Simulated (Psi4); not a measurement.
Cl3Y, charge +1, doublet, geometry from GFN2-xTB (such geometries of metal compounds can be far from the true shape) (the multiplicity is a formal guess) (core potentials on Y), atoms displaced at random by about 0.1 Å a coordinate.

Input for Psi4:
```
memory 2 GB

molecule {
1 2
Y     0.14671072    0.55940319    0.23451714
Cl    1.74691534   -0.82094166   -0.75933929
Cl   -0.88913160   -1.24158017    1.39803785
Cl   -1.37193874    0.46738857   -1.39902124
}

set {
  basis def2-svp
  reference uks
}

optimize('b3lyp')
print_variables()
```

Problem. What does this run give for the nuclear repulsion energy, number of basis functions?

Solution. 
The nuclear repulsion energy is 248.1134 Eh and the number of basis functions comes out as 85.

These values belong to the state on which the SCF converged, which isn't shown to be the lowest.
